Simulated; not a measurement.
Reactions of Cl₂MoOS, SMILES `[O]=[Mo](=[S])([Cl])[Cl]`.

Isolated molecules relaxed with PBE0-D4/def2-TZVP; ΔE leaves out vibrations. CBS: MP2 limit from def2 TZ/QZ plus the TZ coupled-cluster correction, frozen cores. This one scheme is used for every species. DFT in def2-TZVPP. def2 core potentials past Kr. For Mo outer-core shells are correlated without core-valence functions, which leaves a few kJ/mol of doubt a bond. Each species was taken in one conformer, which may not be the lowest.

```tsv
reaction	CCSD(T)/CBS(def2) (kJ/mol)
`[O]=[Mo](=[S])([Cl])[Cl]` + `C[NH][Al]([CH3])[Cl]` → `[CH3][Mo](=[O])(=[S])[Cl]` + `C[NH][Al]([Cl])[Cl]`	-32
`[O]=[Mo](=[S])([Cl])[Cl]` + CH₄ → `[CH3][Mo](=[O])(=[S])[Cl]` + HCl	131
`[O]=[Mo](=[S])([Cl])[Cl]` + `N=C(N)BO` → `[O]=[Mo]([OH])(=[S])[Cl]` + `N=C(N)BCl`	80
`[O]=[Mo](=[S])([Cl])[Cl]` + NH₃ → `[NH2][Mo](=[O])(=[S])[Cl]` + HCl	48
`[O]=[Mo](=[S])([Cl])[Cl]` + H₂O → `[O]=[Mo]([OH])(=[S])[Cl]` + HCl	?
```

Problem. Fill in the missing values. (Estimate.)

Solution. Computed: `[O]=[Mo](=[S])([Cl])[Cl]` + H₂O → `[O]=[Mo]([OH])(=[S])[Cl]` + HCl: +36.5 kJ/mol.

Largest T1 diagnostic: 0.025, for `[CH3][Mo](=[O])(=[S])[Cl]`.

Wall times of runs on species here (2 to 12 atoms): PBE0-D4/def2-TZVPP single point (12 runs), 0.2 to 6 s each; PBE0-D4/def2-TZVP vibrational analysis (11 runs), 0.8 s to 3.3 min each. They ran on 2 to 4 threads of various AMD EPYC, Arm Neoverse and Intel Xeon processors (where recorded). Some hosts were shared, and the program was a development build.
